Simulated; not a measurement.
Compare A (`BNC(C)C`) with its isomer B (`CB(C)CN`).

Program: an electronic-structure code. Geometries: PBE0-D4/def2-TZVP. ΔE: electronic, gas phase. CCSD(T)/CBS is the MP2 limit (def2-TZVPP, def2-QZVPP) plus CCSD(T) − MP2 in def2-TZVPP, frozen cores. Functionals use def2-TZVPP. One conformer a species, not always the lowest.

A:

```xyz
15

B     1.208   -0.999   -1.669
N     0.909   -0.198   -0.583
C    -0.374   -0.056    0.083
C    -0.278   -0.493    1.537
C    -0.890    1.369   -0.037
H     0.340   -1.672   -2.150
H     2.325   -0.998   -2.100
H     1.635    0.372   -0.172
H    -1.060   -0.726   -0.443
H    -1.249   -0.417    2.032
H     0.068   -1.526    1.609
H     0.425    0.141    2.086
H    -0.979    1.662   -1.085
H    -1.870    1.470    0.437
H    -0.209    2.070    0.455
```

B:

Z-matrix (Å, degrees):
```
C
B 1 1.566
H 1 1.095 2 111.1
H 1 1.092 2 114.9 3 125.1
H 1 1.100 2 108.5 3 -115.1
C 2 1.567 1 121.0 3 -135.2
C 2 1.569 1 120.5 3 45.7
H 6 1.096 2 111.3 1 -48.6
H 6 1.098 2 108.3 1 66.3
H 6 1.093 2 115.2 1 -172.9
N 7 1.454 2 116.7 1 -6.5
H 7 1.100 2 106.4 1 -128.4
H 7 1.109 2 105.8 1 122.0
H 11 1.011 7 111.7 2 171.5
H 11 1.011 7 111.0 2 51.9
```

Task: Which isomer does CCSD(T)/CBS put lower? Give the gap. (Estimate.)

Result: Computed: A, by 17.6 kcal/mol.

Task: Give E(B) − E(A) in kcal/mol with MP2/def2-TZVPP, CCSD(T)/def2-TZVPP, ωB97M-V, CCSD(T)/def2-SVP, BLYP-D4, LDA (SPW92), r2SCAN-D4. (An estimate is asked.)

Result: The calculation gave: MP2/def2-TZVPP 18.7, CCSD(T)/def2-TZVPP 18.4, ωB97M-V 16.3, CCSD(T)/def2-SVP 24.6, BLYP-D4 17.3, LDA (SPW92) 17.0, r2SCAN-D4 15.3. None reverses the order clearly.

Task: Does the order hold for the free energy at 298.15 K (harmonic terms from PBE0-D4)? (An estimate is asked.)

Result: The calculation gave: Yes: G(B) − G(A) = +15.1 kcal/mol, for one conformer each.

Largest T1 diagnostic: 0.011.

Leaving LDA and LC-ωPBE aside and taking each functional with its dispersion term where it has one, the values, not all of them listed here, spread over 3.9 kcal/mol, from B97M-V to B2PLYP. LDA lies +1.6 kcal/mol from PBE without D4. At CCSD(T), def2-SVP lies +7.0 kcal/mol from the extrapolated value and def2-TZVPP +0.8 kcal/mol.

Wall-clock times of runs on species here (15 atoms): BLYP-D4/def2-TZVPP single point (2 runs), 2.2 to 2.3 s each; PBE0-D4/def2-TZVPP single point (2 runs), 2.7 to 3 s each; CCSD(T)/def2-SVP single point (2 runs), 7.5 to 8.5 s each; wB97M-V/def2-TZVPP single point (2 runs), 11 to 12 s each; MP2/def2-QZVPP single point (2 runs), 27 to 32 s each; CCSD(T)/def2-TZVPP single point (2 runs), 11 to 13 min each. They ran on 4 threads of Arm Neoverse V2. The hosts were shared, so the times are rough. The program was a development build.
